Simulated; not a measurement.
All-electron atom: Ca16+ in [He] 2s1 2p1 (not the ground configuration). Calculated with a radial shooting solver on a logarithmic mesh with Libxc functionals: non-relativistic Kohn-Sham, SCAN, spin-polarised, spherical densities, point nucleus; open shells are filled with parallel spins first; meta-GGA in the generalised Kohn-Sham scheme.

Normalised radial functions P(r) = r R(r), r in bohr:

r	1s down	2s up	2p up
0.005434	0.8562	0.2817	0.0085
0.007247	1.1013	0.3619	0.0148
0.009666	1.3997	0.4590	0.0257
0.01289	1.7504	0.5719	0.0442
0.0172	2.1427	0.6952	0.0754
0.02293	2.5494	0.8164	0.1267
0.03083	2.9298	0.9137	0.2120
0.04113	3.1870	0.9429	0.3411
0.05485	3.2416	0.8550	0.5315
0.07316	3.0164	0.5935	0.7935
0.09758	2.4941	0.1222	1.1202
0.1312	1.7414	-0.5546	1.4825
0.175	0.9929	-1.2623	1.7677
0.2334	0.4286	-1.7713	1.8564
0.3113	0.1278	-1.8357	1.6452
0.4151	0.0233	-1.4127	1.1601
0.5582	0.0021	-0.7496	0.5893
0.7444	0.0001	-0.2590	0.2019
0.9929	0.0000	-0.0507	0.0403

1s down: eigenvalue -4772.6 eV, 0 radial nodes, <r> = 0.0767 bohr, 90 % of the charge inside 0.136 bohr. 2s up: eigenvalue -1057.1 eV, 1 radial node at r = 0.104 bohr, <r> = 0.324 bohr, 90 % of the charge inside 0.494 bohr. 2p up: eigenvalue -1010.2 eV, 0 radial nodes, <r> = 0.279 bohr, 90 % of the charge inside 0.448 bohr.

Empty levels of this run are not shown, since the potential may be unsettled where no density lies.

The calculation behind this needed 0.06 s of wall time on one thread (processor not recorded).
